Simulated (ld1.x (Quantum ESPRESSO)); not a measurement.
**Pseudopotential generation for americium: TM, PBEsol, scalar-relativistic.**

```json
{"Element": "americium (Am)", "Generator": "ld1.x (Quantum ESPRESSO) 7.5", "Type": "norm-conserving Troullier–Martins (Kleinman–Bylander form)", "Functional": "PBEsol", "Relativity": "scalar-relativistic", "Frozen core": "[Rn]", "Valence charge": "9", "Reference configuration": "5f6 6d0 7s0 7p0 (charge +3)", "Partial waves": "7p (bound, empty): rc 3.40 bohr; 6d (bound, empty): rc 2.35 bohr; 5f (bound): rc 1.60 bohr; 7s (bound, empty): rc 2.90 bohr", "Local potential": "the s channel", "Core correction": "a·sin(br)/r model core, default radius (core density twice the valence density)"}
```

All-electron outer shells of the reference configuration (PBEsol, scalar-relativistic, ld1.x):

```json
{"shell": "6s", "level (eV)": "-77.84", "outermost node (bohr)": "0.73", "outermost maximum (bohr)": "1.26"}
{"shell": "6p", "level (eV)": "-48.77", "outermost node (bohr)": "0.83", "outermost maximum (bohr)": "1.50"}
{"shell": "5f", "level (eV)": "-29.58", "outermost node (bohr)": "0.41", "outermost maximum (bohr)": "0.95"}
{"shell": "6d", "level (eV)": "-22.92", "outermost node (bohr)": "1.00", "outermost maximum (bohr)": "2.08"}
{"shell": "7s", "level (eV)": "-22.78", "outermost node (bohr)": "1.61", "outermost maximum (bohr)": "2.88"}
{"shell": "7p", "level (eV)": "-16.30", "outermost node (bohr)": "1.98", "outermost maximum (bohr)": "3.61"}
```

What the tests gave:

| Quantity | Value |
| --- | --- |
| Cutoffs needed | 110 Ry and 140 Ry (the cutoffs (Ry, on a coarse ladder) from which the occupation-weighted sum of valence levels, in a spherical-Bessel basis at the reference potential, stays within 10 and 1 mRy of its value at 400 Ry) |
| Ghost test | no extra level below or beside the all-electron valence levels (p, d, f, s tested) (spherical-Bessel basis up to 400 Ry, 20 bohr box) |
| Configuration tests | 1 of 7 tests not solved or not reliable; not counted: 5f7 6d1 7s1 7p0 (pseudo-atom not self-consistent, printed error -536 eV) |

Generation and tests took about 4.6 s on one core of a shared server CPU.
